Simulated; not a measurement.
Species: the lawrencium ion Lr3+. Configuration: [Rn] 5f14. All-electron calculation, Dirac Kohn-Sham, PBE, spin-unpolarised, spherical densities, finite nucleus; Fermi nuclear charge, rms radius 5.95 fm (estimated from 0.836 A^(1/3) + 0.57 fm). Program: a radial shooting solver on a logarithmic mesh with Libxc functionals.

X-ray form factor f0, the Fourier transform of the density (f0(0) = 100):

| sin(theta)/lambda (1/angstrom) | f0 (electrons) |
|---|---|
| 0.05 | 99.153 |
| 0.1 | 96.738 |
| 0.15 | 93.087 |
| 0.2 | 88.639 |
| 0.25 | 83.824 |
| 0.3 | 78.985 |
| 0.4 | 70.052 |
| 0.5 | 62.577 |
| 0.6 | 56.475 |
| 0.8 | 47.242 |
| 1 | 40.569 |
| 1.25 | 34.306 |
| 1.5 | 29.299 |
| 2 | 21.530 |

The calculation behind this took 0.19 s of wall time on one thread (processor not recorded).
